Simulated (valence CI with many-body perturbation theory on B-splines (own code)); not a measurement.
# Questions on Mt XXIX

Computed by configuration interaction combined with many-body perturbation theory (CI+MBPT): three valence electrons over a frozen Dirac-Fock core [Xe] 4f14 5d10, radial functions for each j: 8 s, 8 p, 9 d, 9 f, 6 g, 3 h, 2 i, with the one-electron correlation potential Σ1, the two-electron term Σ2, the three-electron term Σ3, Breit, model QED; selected CI, second order for the rest, scaled by the run's own slope (own B-spline code, finite nucleus).

The last digits are not significant, and no measured levels were compared; by estimate large intervals hold to a few tenths of a per cent, small ones and those within an open d or f shell to about a per cent. Core correlation moves these levels by up to 13000 cm⁻¹, and in measured spectra 5 to 20 % of such shifts remained as error; rates that hang on mixing are uncertain with them. The start configuration was taken from a lighter ion of the sequence.

Levels are named by their leading jj configuration (3d3/2^4 stands for four electrons in 3d with j = 3/2), which in mixed levels can hold well under half, so a name can repeat and another be missing.

Rates and lifetimes use the calculated energies. Strong lines usually hold to 10 to 20 %, long lifetimes can be off by a factor of two.

Q: What is the ground level?

A: (5f5/2^3) J=9/2, composition 63 % 5f3 4I° + 30 % 5f3 2H° + 5 % 5f3 2G°, g = 0.806.

Q: What is the ionisation energy?

A: 737.24 eV.

Q: Name the longest-lived excited levels whose lifetime is computed, and their main decay.

A: (5f5/2^3) J=5/2 at 40228 cm⁻¹ lives 216 ms, mostly by M1 to (5f5/2^3) J=3/2; (5f5/2^2 5f7/2) J=15/2 at 84803 cm⁻¹ lives 44.4 ms, mostly by M1 to (5f5/2^2 5f7/2) J=13/2. The lifetime of (5f5/2^3) J=3/2 is too uncertain to give, and may be longer.

Q: Where does the other parity begin?

A: At (5f5/2^2 6s) J=7/2, 47977 cm⁻¹.

Q: How well does LS coupling describe the low levels?

A: Among the lowest 20 levels the leading LS term, summed over configurations, holds 53 % on average. For single configurations the figures are 53 % in LS and 95 % in jj coupling. Terms mix most in the J = 9/2 level at 101380 cm⁻¹, where the leading one holds 32 %.

Time and hardware: the calculation behind this took 2.5 min on one thread of Intel Xeon at 2.3 GHz. The host was shared with other jobs.
